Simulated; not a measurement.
Te VI, configuration [Kr] 4d(3/2: 3, 5/2: 6) 5s2 (not the ground configuration). Calculated with a radial shooting solver on a logarithmic mesh with Libxc functionals: Dirac Kohn-Sham, BLYP, spin-unpolarised, spherical densities, finite nucleus; Fermi nuclear charge, rms radius 4.7423 fm.

Spin-orbit splittings of the eigenvalues, e(l+1/2) - e(l-1/2), with zeta = 2 splitting/(2l+1) and mean radii in bohr:

shell,occ.,splitting (eV),zeta (eV),<r> j=l-1/2,<r> j=l+1/2
2p,6,274.6,183.1,0.1008,0.1064
3p,6,51.21,34.14,0.3121,0.3236
3d,10,10.72,4.287,0.2945,0.2981
4p,6,9.971,6.648,0.7934,0.8207
4d,9,1.574,0.6297,0.9305,0.9407

Cost: the calculation behind this took 0.1 s of wall time on one thread (processor not recorded).
